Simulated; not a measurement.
Consider the ligand exchange at the Si–F bond: `C=C[SiH](F)F` + CH₃OH → `C=C[SiH](F)OC` + H–F.

Computed with an electronic-structure code on PBE0-D4/def2-TZVP structures; ΔE is electronic, products minus reactants. CCSD(T)/CBS is the MP2 limit (def2-TZVPP, def2-QZVPP) plus CCSD(T) − MP2 in def2-TZVPP, frozen cores. This one scheme is used for every species. DFT in def2-TZVPP. B3LYP here is the variant with VWN-RPA as its local correlation; programs differ in this. Each species was taken in one conformer, which may not be the lowest.

```csv
level,ΔE (kcal/mol),difference from CCSD(T)/CBS
PBE-D4,9.5,0.5
r2SCAN-D4,10.4,1.4
PBE0-D4,9.3,0.3
ωB97X-V,10.0,1.0
ωB97M-V,9.8,0.8
PBE,11.1,2.1
r2SCAN,10.9,1.9
PBE0,10.7,1.7
B3LYP,12.0,3.0
HF/def2-TZVPP,12.6,3.6
MP2/def2-TZVPP,8.5,-0.5
CCSD/def2-TZVPP,9.7,0.7
HF/def2-QZVPP,12.8,3.8
MP2/def2-QZVPP,8.5,-0.5
MP2/CBS(def2),8.4,-0.6
CCSD/CBS(def2),9.6,0.6
CCSD(T)/CBS,9.0,0
```

Largest T1 diagnostic among the species: 0.012.

In def2-TZVPP, CCSD(T) changes the Hartree–Fock value by −3.4 kcal/mol (the triples alone add −0.5 kcal/mol) and MP2 changes it by −4.1 kcal/mol. The D4 term adds −2.4 kcal/mol with B3LYP and −1.4 kcal/mol with PBE0; it sums over pairs of atoms, weighted by their polarisabilities, and B3LYP, whose exchange is more repulsive, gets the larger term.

CCSD(T)/CBS has its own doubt, a few kJ/mol and more with outer-core shells, so smaller differences from it don't rank the levels.

Wall times of runs on species here (2 to 13 atoms): PBE-D4/def2-TZVPP single point (4 runs), 0.2 to 7 s each on 2 threads, plus one NVIDIA H100 GPU for one of the runs; CCSD(T)/def2-QZVPP single point (2 runs), 0.75 to 87 s each on 2 threads. The processor was AMD EPYC 7R13 (where recorded). Some hosts and some GPUs were shared with other jobs. The program was a development build.
